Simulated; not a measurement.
Species: Be2+. Configuration: [He] (the NIST ground configuration).

Method: Dirac Kohn-Sham, PBEsol, spin-unpolarised, spherical densities, finite nucleus; Fermi nuclear charge, rms radius 2.519 fm; computed with a radial shooting solver on a logarithmic mesh with Libxc functionals.

Energy parts (hartree):
part                     energy
total                 -13.53621
kinetic                13.48733
electron-nucleus      -29.35811
Hartree                 4.51644
exchange-correlation   -2.18188

Orbitals (lengths in bohr, moments of r in powers of bohr; r(max) is where P^2 peaks):
orbital  occ.  eigenvalue (hartree)  r(max)     <r>
1s1/2       2              -4.82855  0.2664  0.4186

The highest occupied level is 1s1/2 at -131.39 eV. For comparison, the ionisation energy in NIST's Atomic Spectra Database is 153.90 eV (theoretical). In exact Kohn-Sham theory the highest level is minus the ionisation energy, but local and semilocal functionals leave it too shallow, through self-interaction and a potential that decays too fast; potentials with the right tail come closer. The density falls to 0.001 e/bohr^3 at r = 1.48 bohr. Summed over all electrons, <r^2> = 0.4764 bohr^2, which gives a Langevin (diamagnetic) susceptibility term of -0.377 x 10^-6 cm^3/mol.

Time and hardware: the calculation behind this took 0.02 s (wall time) on one thread (processor not recorded).
